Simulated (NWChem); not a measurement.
```csv
,SMILES,formula,geometry optimised at
A,C(/C)=C(\F)C,C4H7F,PBE0/def2-SVP
B,[AlH2][I],AlH2I,PBE0/def2-SVP
C,Fc1cccs1,C4H3FS,B3LYP/6-31G* (spherical d)
D,C[SiH2]OC#N,C2H5NOSi,PBE0/def2-SVP
```

Task: Rank by lowest singlet excitation energy, lowest first, as NWChem gives it at Hartree-Fock/def2-SVP, CIS; def2 core potentials past Kr. Flexible species stand in one conformer each, which need not be the lowest.

Result: B (5.76 eV), C (6.35 eV), D (7.82 eV), A (8.30 eV)
